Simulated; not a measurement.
The lawrencium ion Lr+ inside a hard spherical wall (all orbitals vanish at R), configuration held at [Rn] 5f14 7s2 and not refilled when levels cross. Calculated with a radial shooting solver on a logarithmic mesh with Libxc functionals: scalar-relativistic Kohn-Sham, PBEsol, spin-polarised, spherical densities, finite nucleus; Fermi nuclear charge, rms radius 5.95 fm (estimated from 0.836 A^(1/3) + 0.57 fm). Eigenvalues in eV for spin up, with the zero of energy where the potential of the charges vanishes at infinity; a dash marks a level that is unbound or too diffuse for the functional's potential to be trusted. A positive occupied level is held by the wall or, in an anion where self-interaction has pushed it up, behind a barrier. The pressure on the wall is -dE/dV.

\begin{tabular}{lrrrrrrrrr}
R (bohr) & E (hartree) & kinetic (hartree) & e(6s) & e(6p) & e(5f) & e(7s) & e(6d, empty) & e(7p, empty) & pressure (GPa) \\ \hline
free & -37483.2996 & 46587.139 & -78.777 & -37.871 & -19.809 & -11.490 & -8.107 & -5.930 & 0 \\
12 & -37483.2996 & 46587.139 & -78.777 & -37.871 & -19.809 & -11.489 & -8.106 & -5.924 & < 0.0001 \\
10 & -37483.2996 & 46587.140 & -78.771 & -37.865 & -19.803 & -11.485 & -8.100 & -5.879 & 0.00308 \\
7 & -37483.2920 & 46587.218 & -78.511 & -37.614 & -19.546 & -11.230 & -7.842 & -4.997 & 0.512 \\
6 & -37483.2693 & 46587.395 & -78.042 & -37.164 & -19.079 & -10.660 & -7.342 & -3.568 & 2.67 \\
5 & -37483.1832 & 46587.926 & -76.963 & -36.147 & -18.000 & -8.926 & -6.046 & 0.113 & 14.6 \\
4 & -37482.8352 & 46589.743 & -74.428 & -33.801 & -15.400 & -3.272 & -2.478 & 10.456 & 98.7 \\
3.5 & -37482.3064 & 46592.358 & -71.715 & -31.237 & -12.505 & 4.016 & 1.693 & 22.395 & 303 \\
2.5 & -37477.1509 & 46615.760 & -55.526 & -13.492 & 5.782 & 56.348 & 29.368 & 95.553 & 4820 \\
1.5 & -37408.1532 & 46873.669 & 68.866 & 149.32 & 117.84 & 453.66 & 247.61 & 565.23 & 239000 \\
\end{tabular}

Timing: 10 timed runs behind this took 0.38 to 0.5 s of wall time each (median 0.46 s), on one thread (processor not recorded).
